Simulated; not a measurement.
Isolated molecules relaxed with PBE0-D4/def2-TZVP; ΔE leaves out vibrations. CCSD(T)/CBS adds triple-zeta CCSD(T) − MP2 to the extrapolated MP2 energy (def2 sets, frozen cores). DFT in def2-TZVPP. HSE06 is defined as in plane-wave codes. For Se outer-core shells are correlated without core-valence functions, which leaves a few kJ/mol of doubt a bond. Scalar relativity is left out up to krypton. One conformer a species, not always the lowest.

Reaction (formal exchange of groups at the Se–C bond): `NC(F)[SeH]` + `[SiH3]B1CN1` → `[SiH3]B1NC1[SeH]` + `NCF`

`NC(F)[SeH]`:

Cartesian coordinates in Å:
```
N -0.624 0.878 -0.714
C 0.304 -0.057 -0.232
F 1.518 0.544 -0.018
Se -0.276 -0.879 1.482
H -1.342 0.470 -1.291
H -1.018 1.477 -0.002
H 0.449 -0.854 -0.961
H 0.990 -1.580 1.736
```

`[SiH3]B1CN1`:

Cartesian coordinates in Å:
```
Si 1.192 -1.025 0.925
B -0.052 0.137 -0.100
C -1.461 0.532 -0.683
N -0.205 1.253 -0.832
H 0.745 -1.107 2.343
H 1.178 -2.402 0.360
H 2.593 -0.524 0.905
H -1.858 0.046 -1.574
H -2.222 0.993 -0.055
H 0.091 2.096 -1.288
```

`[SiH3]B1NC1[SeH]`:

Z-matrix (Å, degrees):
```
Si
B 1 1.988
H 1 1.487 2 112.4
H 1 1.487 2 109.6 3 121.1
H 1 1.488 2 108.9 3 -120.5
N 2 1.350 1 148.4 3 1.4
C 2 1.563 1 152.5 3 170.3
H 6 1.005 2 154.0 1 19.5
Se 7 1.943 2 122.5 1 -67.9
H 7 1.087 2 123.8 1 86.0
H 9 1.470 7 95.9 2 12.4
```

`NCF`:

Z-matrix (Å, degrees):
```
C
F 1 1.406
N 1 1.402 2 113.7
H 1 1.092 2 106.1 3 121.3
H 1 1.092 2 106.1 3 -121.3
H 3 1.010 1 112.8 2 62.5
H 3 1.010 1 112.8 2 -62.5
```

| level | ΔE (eV) |
| --- | --- |
| r2SCAN-D4 | -0.24 |
| HSE06 | -0.25 |
| MP2/def2-SVP | -0.33 |
| SCS-MP2/def2-QZVPP | -0.32 |

Problem. What does CCSD(T)/CBS give? (Best estimate.)

Solution. The program gave: -0.29 eV. The listed levels differ from it by 0.05, 0.04, -0.04, -0.03 eV.

Largest T1 diagnostic among the species: 0.014.

Leaving LDA and LC-ωPBE aside and taking each functional with its dispersion term where it has one, the values, not all of them listed here, spread over 0.06 eV, from BHLYP-D4 to r2SCAN-D4. LDA lies +0.03 eV from PBE without D4.

CCSD(T)/CBS has its own doubt, a few kJ/mol and more with outer-core shells, so smaller differences from it don't rank the levels.

Wall times of runs on species here (7 to 11 atoms): LC-wPBE/def2-TZVPP single point (4 runs), 1.1 to 3.3 s each; PBE0-D4/def2-TZVPP single point (4 runs), 1.1 to 3.3 s each; r2SCAN-D4/def2-TZVPP single point (4 runs), 1.9 to 6 s each; MP2/def2-QZVPP single point (4 runs), 6 to 25 s each; PBE0-D4/def2-TZVP relaxation (4 runs), 8 to 41 s each; PBE0-D4/def2-TZVP vibrational analysis (4 runs), 32 s to 2.4 min each. They ran on 2 to 4 threads of various Arm Neoverse and Intel Xeon processors (where recorded). Some hosts were shared with other jobs. The program was a development build.
